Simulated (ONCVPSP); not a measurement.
## Te: ONCV pseudisation with LDA (Perdew-Zunger), scalar-relativistic reference atom.

| Quantity | Value |
| --- | --- |
| Element | Te (Z = 52) |
| Generator | ONCVPSP 4.0.1 |
| Type | optimised norm-conserving Vanderbilt (ONCV) |
| Functional | LDA (Perdew-Zunger) |
| Relativity | scalar-relativistic |
| Frozen core | [Ar] 3d10 |
| Valence charge | 24 |
| Reference configuration | 4s2 4p6 4d10 5s2 5p4 |
| Partial waves | 4s+5s: rc 1.10 bohr, ncon 3, nbas 6, qcut 14.4 1/bohr, 2 projectors; 4p+5p: rc 1.15 bohr, ncon 4, nbas 8, qcut 10.1 1/bohr, 2 projectors; 4d: rc 0.95 bohr, ncon 3, nbas 7, qcut 9.5 1/bohr, 2 projectors, debl 2.9 Ha; f scattering state at 0.11 Ha: rc 1.00 bohr, ncon 4, nbas 8, qcut 10.1 1/bohr, 3 projectors, debl 0.8 Ha |
| Local potential | polynomial inside 0.95 bohr (lpopt 5, dvloc0 4 Ha) |
| Core correction | Teter function, fcfact 2, rcfact 1.4 |

All-electron outer shells of the reference configuration (LDA (Perdew-Zunger), scalar-relativistic, ld1.x):

```tsv
shell	level (eV)	outermost node (bohr)	outermost maximum (bohr)
3p	-803.47	0.13	0.29
3d	-560.31	–	0.24
4s	-163.99	0.38	0.70
4p	-114.19	0.38	0.74
4d	-41.70	0.36	0.81
5s	-15.36	0.91	1.77
5p	-6.12	1.00	2.17
```

Problem. Does this generation succeed?

Solution. No. ONCVPSP 4.0.1 stopped with "ERROR pspot: first pseudo wave function has node, program will stop": the optimised pseudo-wave of the first projector has a node, so the radial equation cannot be inverted for a potential. It happened in the s channel.

Timing: the ONCVPSP run behind this lasted 0.11 s of wall time on one thread (processor not recorded).
